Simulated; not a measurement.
The same path of C2H6ClIn + H2 (12 atoms, charge 0, multiplicity 1) was run twice with different band settings. Lost on the way: In1–C2, H11–H12. Made: In1–H11, C2–H12.

Method: RKS BHLYP-D4/def2-SVP.

Relaxed end points:

```xyz
12
Properties=species:S:1:pos:R:3
In 0.236 0.117 0.410
C -0.022 0.455 2.516
H -0.930 -0.050 2.849
H 0.833 0.089 3.087
H -0.132 1.527 2.698
C 1.868 -0.056 -0.979
H 1.874 -1.070 -1.387
H 1.716 0.644 -1.803
H 2.828 0.145 -0.502
Cl -1.866 -0.054 -0.721
H -0.554 -2.521 0.445
H 0.079 -2.694 0.819
```

```xyz
12
Properties=species:S:1:pos:R:3
In -0.167 -0.890 -0.581
C 0.106 -0.172 2.571
H -0.199 -0.106 3.617
H 1.135 0.177 2.469
H -0.563 0.451 1.974
C 1.815 -0.134 -0.916
H 2.569 -0.915 -0.809
H 1.870 0.287 -1.923
H 2.013 0.666 -0.198
Cl -1.819 0.822 -0.720
H -0.867 -2.432 -0.318
H 0.038 -1.221 2.268
```

Common settings: movable images 7; climbing image yes; optimiser quadratic models (default); start path through a guess of the saddle point; force threshold 0.05 eV/Å; iteration limit 60; end points relaxed.

| run | spring |
| --- | --- |
| 1 | 5.0 eV/Å² |
| 2 | 2.0 to 10.0 eV/Å², energy-weighted |

(1) What does each run give, and how far can it be trusted?

## Answers

(1) Run 1: converged after 32 iterations, highest image 1.952 eV above the first end. Neighbouring images differ by up to 1.8 eV, so the band resolves the path poorly. A vibrational analysis at the climbing image gives one clearly imaginary mode, 1793i cm⁻¹: a first-order saddle point.
Run 2: converged after 31 iterations, highest image 1.951 eV above the first end. Another band between the same ends (7 images) ends at a top of the same energy, where a vibrational analysis finds 1 clearly imaginary mode.
The orbitals stay closed-shell, which can raise the energy where a bond breaks towards radicals; this wasn't checked here.

Wall times: BHLYP-D4/def2-SVP relaxation (2 runs, 12 atoms), 41 to 66 s each; BHLYP-D4/def2-SVP vibrational analysis, 97 s; BHLYP-D4/def2-SVP path search (2 runs, 12 atoms), 6.4 to 6.5 min each. They ran on 4 threads of Arm Neoverse V1. Launch command: `dft run input.yaml --threads 4 --pin off --max-ram 5120MiB --backend cpu --events-out ev --progress --plain --runs-dir out`. The times give a sense of scale, and aren't a controlled comparison. The hosts were shared, so the times are rough. The program was a development build.
